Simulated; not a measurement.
Reactions of `C=CC(=C)C`.

Gas-phase electronic energies from the program, PBE0-D4/def2-TZVP geometries. CBS: MP2 limit from def2 TZ/QZ plus the TZ coupled-cluster correction, frozen cores. This one scheme is used for every species, atoms too. No spin–orbit coupling; open shells (•) take unrestricted orbitals. Spin–orbit coupling would lower the free atoms: a little for C. Each species was taken in one conformer, which may not be the lowest.

**Question.** Order these by ΔE at CCSD(T)/CBS, lowest first. (An estimate is asked.)
A. `C=CC(=C)C` + H–F → `C=C(C)F` + ethylene
B. `C=CC(=C)C` → `CC=C1CC1`
C. `C=CC(=C)C` + H–F → `C=CC(=C)F` + CH₄
D. `C=CC(=C)C` + `BNC` → `BN(C)C=C` + propene
E. `C=CC(=C)C` → 5 C• + 8 H•
F. `C=CC(=C)C` → `CC#CCC`
G. `C=CC(=C)C` → `C1=CCCC1`

**Answer.** G (-47.6 kJ/mol), D (+25.4 kJ/mol), C (+36.3 kJ/mol), F (+50.9 kJ/mol), A (+61.5 kJ/mol), B (+86.0 kJ/mol), E (+5471.6 kJ/mol).

Largest T1 diagnostic: 0.013, for `BN(C)C=C`.

Wall times of runs on species here: PBE0-D4/def2-TZVP vibrational analysis (11 runs), 1.2 s to 2.7 min each. They ran on 2 to 4 threads of various AMD EPYC, Arm Neoverse and Intel Xeon processors (where recorded). Some shared hosts; development build.
